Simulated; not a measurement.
Program: an electronic-structure code. Geometries: PBE0-D4/def2-TZVP. ΔE: electronic, gas phase. CBS: MP2 limit from def2 TZ/QZ plus the TZ coupled-cluster correction, frozen cores. DFT in def2-TZVPP. For Ge outer-core shells are correlated without core-valence functions, which leaves a few kJ/mol of doubt a bond. Scalar relativity is left out up to krypton. Each species was taken in one conformer, which may not be the lowest.

`C[CH2][Ge][F]` + `CCO` → `CCOCC` + `[F][GeH]`  (substitution at a C–Ge bond)

| level | ΔE (kcal/mol) |
| --- | --- |
| BHLYP-D4 | 14.5 |
| PBE-QIDH | 16.6 |
| HF/def2-SVP | 10.7 |
| CCSD/def2-TZVPP | 15.6 |

Q: What does CCSD(T)/CBS give? (Best estimate.)

A: the program gave: +17.4 kcal/mol. The listed levels differ from it by -2.9, -0.8, -6.7, -1.8 kcal/mol.

Q: What do rigid-rotor, harmonic-oscillator terms from PBE0-D4/def2-TZVP frequencies (298.15 K, 1 bar) make of the CCSD(T)/CBS value? (Estimate.)

A: the program gave: ΔZPE = -1.1 kcal/mol, ΔH = +16.0 kcal/mol, ΔS = -19 J/(mol·K), ΔG = +17.3 kcal/mol. Modes under 50 cm⁻¹ make the entropy rough.

Largest T1 diagnostic among the species: 0.014.

From BLYP to BHLYP (50 % exact exchange), in def2-TZVPP and without D4, ΔE moves by −0.8 kcal/mol. At CCSD(T), def2-SVP lies −5.8 kcal/mol from the extrapolated value and def2-TZVPP −1.5 kcal/mol. Leaving LDA and LC-ωPBE aside and taking each functional with its dispersion term where it has one, the values, not all of them listed here, spread over 3.3 kcal/mol, from B97M-V to PBE-QIDH. LDA lies −1.1 kcal/mol from PBE without D4.

CCSD(T)/CBS has its own doubt, a few kJ/mol and more with outer-core shells, so smaller differences from it don't rank the levels.

Wall times of runs on species here (3 to 15 atoms): LC-wPBE/def2-TZVPP single point (2 runs), 1.6 to 2.2 s each on 4 threads; BHLYP-D4/def2-TZVPP single point (4 runs), 1.2 to 2.5 s each on 2 to 4 threads; PBE0-D4/def2-TZVP relaxation (4 runs), 8.5 to 39 s each on 2 to 4 threads; PBE0-D4/def2-TZVP vibrational analysis (4 runs), 13 s to 1.9 min each on 2 to 4 threads. They ran on Arm Neoverse V1 or Intel Xeon 6975P-C (where recorded). Some hosts were shared, and the program was a development build.
